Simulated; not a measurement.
Species: Sg I. Configuration: [Rn] 5f14 6d4 7s2.

Method: scalar-relativistic Kohn-Sham, r2SCAN, spin-polarised, spherical densities, finite nucleus; open shells are filled with parallel spins first (spin-orbit coupling, left out, can overturn this in heavy ions); meta-GGA in the generalised Kohn-Sham scheme; Fermi nuclear charge, rms radius 5.97 fm (estimated from 0.836 A^(1/3) + 0.57 fm); hard spherical wall at 4 bohr; computed with a radial shooting solver on a logarithmic mesh with Libxc functionals.

Energy parts (eV):
part                       energy
total                 -1100942.43
kinetic                1394989.79
electron-nucleus      -2879472.92
Hartree                 400265.42
exchange-correlation    -16724.72

Orbitals (lengths in bohr, moments of r in powers of bohr):
orbital  occ.  eigenvalue (eV)       <r^4>
1s up       1        -165861.4   8.802e-08
1s down     1        -165861.4   8.802e-08
2s up       1        -32911.77  0.00001112
2s down     1        -32911.63  0.00001112
2p up       3        -25647.23  0.00001217
2p down     3        -25647.11  0.00001217
3s up       1        -8687.964   0.0003922
3s down     1        -8687.962   0.0003922
3p up       3        -6727.162   0.0005381
3p down     3        -6727.156   0.0005381
3d up       5        -5389.244   0.0004281
3d down     5        -5389.178   0.0004281
4s up       1        -2399.901    0.007422
4s down     1        -2399.825    0.007422
4p up       3        -1762.330     0.01134
4p down     3        -1762.279     0.01133
4d up       5        -1250.062     0.01386
4d down     5        -1249.987     0.01386
4f up       7        -753.4524     0.01326
4f down     7        -753.3755     0.01326
5s up       1        -576.4637      0.1153
5s down     1        -576.2066      0.1153
5p up       3        -369.6789      0.2016
5p down     3        -369.4849      0.2018
5d up       5        -188.3895      0.3679
5d down     5        -188.2486      0.3668
5f up       7         -22.0435       1.565
5f down     7         -21.5649       1.449
6s up       1         -84.2506       2.575
6s down     1         -83.2726       2.451
6p up       3         -34.6883       7.237
6p down     3         -32.3007       6.820
6d up       4           2.6405       25.43
6d down     0           5.9348       25.94
6f up       0          28.6810       53.59
6f down     0          31.4962       53.85
7s up       1           1.0211       42.86
7s down     1           3.8347       44.58
7p up       0          15.6414       56.11
7p down     0          17.4918       56.84
7d up       0          38.8397       59.06
7d down     0          40.8089       56.94

The highest occupied level is 7s down at 3.835 eV. Summed over all electrons, <r^2> = 68.28 bohr^2, which gives a Langevin (diamagnetic) susceptibility term of -54.1 x 10^-6 cm^3/mol. The pressure on the wall is 134 GPa. The density falls to 0.001 e/bohr^3 at r = 3.69 bohr. The spin density at the nucleus is -29.9 e/bohr^3 (1s 0.6, 2s -9.5, 3s 5.1, 4s 9.6, 5s 1.3, 6s -169.1, 7s 132.2).

The run behind this took 0.26 s on one thread (processor not recorded).
